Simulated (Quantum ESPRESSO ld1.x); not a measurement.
All-electron atom: the americium ion Am10+ in [Hg] 5f3 6p2. All-electron calculation, Dirac Kohn-Sham, PBEsol, spin-unpolarised, spherical densities, point nucleus; open shells fill j = l - 1/2 first. Program: ld1.x of Quantum ESPRESSO 7.5.

Normalised radial functions P(r) = r R(r) (large component), r in bohr:

```
   r/bohr * 6p3/2 (the largest magnitude, 1.02, reaches the edge; | marks zero)
 0.001448                             *
  0.00223                             *
 0.003435                             *
  0.00529                             |*
 0.008149                             | *
  0.01255                             |  *
  0.01933                             |    *
  0.02978                             |     *
  0.04587                             |   *
   0.0701                          *  |
    0.108                     *       |
   0.1663                             *
   0.2562                             |          *
   0.3946                           * |
   0.6078              *              |
   0.9362                             |       *
    1.442                             |                          *
    2.221                             |           *
    3.422                             |*
```

6p3/2 (empty): eigenvalue -144.79 eV, 4 radial nodes at r = 0.0598, 0.167, 0.381, 0.842 bohr, <r> = 1.48 bohr, 90 % of the charge inside 2.07 bohr.

Time and hardware: the calculation behind this took 0.89 s of wall time on one thread (processor not recorded).
